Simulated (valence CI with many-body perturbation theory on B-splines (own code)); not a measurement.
## Run record, Og XCVII

Calculated by valence CI with perturbative core correlation (CI+MBPT): four valence electrons over a frozen Dirac-Fock core [Ar], radial functions for each j: 6 s, 6 p, 5 d, 5 f, 1 g, with the one-electron correlation potential Σ1 (screened to all orders), the two-electron term Σ2, the three-electron term Σ3, Breit, model QED; selected single and double excitations, second order for the rest, scaled by the run's own slope (own B-spline code, finite nucleus).

Command, and the settings that its task file holds:

```sh
python run_cv.py task.json out
```

```
atom Og  Z=118  mass_number=295  rms_radius_fm=6.1352
core [Ar]
valence 3d4
avg = 1
basis = S
breit = 1
cap = 10000
capref = 1200
cscale = 1
de = 0.0
dress = 0
eps = 2e-08
extrap = 1
h = 0.27
hh = 1
l2 = 3
lcore = 6
maxit = 60
n2 = 5
natural = 1
nlev = 20
nno = [3, 3, 3, 3, 1]
nroot = 26
nsp = [3, 3, 2, 2, 0]
pt2 = 1
qed = 1
rmax = 0.39
rpa = 1
s1 = 1
s2 = 1
s3 = 1
screen = 1
tol = 2e-05
whole = 1
```

It took 10 s on 1 thread of Arm Neoverse V2, on a shared host.

Log. The first blocks belong to the next ion, which gives the ionisation energy. Fields: 2J, parity (1 odd), roots, reference size, generating configurations, candidates as configurations/state functions, variational space P, stored matrix elements, Davidson steps; e2 is the range of second-order energies in hartree. The first line gives the box (bohr), its intervals, the orbitals and the steps of their self-consistent field. Window is the range of levels sought, series limit the energy at which the first omitted orbital would enter, core excitation an estimate of the first excitation out of the core, left out the lowest levels not solved, and shifts from estimates the range by which levels moved from their first estimate, all in cm⁻¹.

```
rmax 0.4 intervals 49 orbitals 40 references ['3d4', '3d3 4s', '3d3 4p'] scf 2 t 0.5
2J=3 par=0 roots 2 ref 36 generators 2 cand 789/1913 P 426/1000 nnz 0 it 0
2J=3 par=0 roots 2 ref 36 generators 3 cand 385/949 P 671/1654 nnz 0 it 5
   second order: generators 3 cand 140/295 e2 -0.00000 -0.00000
reference levels 182, estimated 5, window 3704830 1/cm; series limit 43316581, core excitation 4631037
2J=0 par=0 roots 1 ref 7 generators 1 cand 46/50 P 345/421 nnz 0 it 0
2J=0 par=0 roots 1 ref 7 generators 2 cand 813/1647 P 429/649 nnz 0 it 0
   second order: generators 3 cand 1111/2280 e2 -0.00001 -0.00001
left out: unestimated 10176208, estimated 5038831, shifts from estimates 0 to 0
operators 0.8
```

The Davidson iterations converged. The settings are bad on purpose, so the numbers may not be properties of the ion.

No measured spectrum was set against this ion. As an estimate, large intervals hold to a few tenths of a per cent, small ones and those within an open d or f shell to about a per cent. The list stops below the first excitations out of the core. Only levels of the ground parity were solved; by the run's estimate the other parity begins above the list, which can be wrong where configurations are misplaced. The start configuration was taken from a lighter ion of the sequence.

```
Valence energy                            : -2415.232 hartree
Ionisation energy                         : 16044 eV
Reference configurations for the orbitals : 3d4, 3d3 4s, 3d3 4p
Radial orbitals                           : 40
Box radius                                : 0.39 bohr
Largest variational space                 : 649
Lowest levels                             : (3d3/2^4) J=0 0.0 cm⁻¹
```

Levels are named by their leading jj configuration (3d3/2^4 stands for four electrons in 3d with j = 3/2), which in mixed levels can hold well under half, so a name can repeat and another be missing.
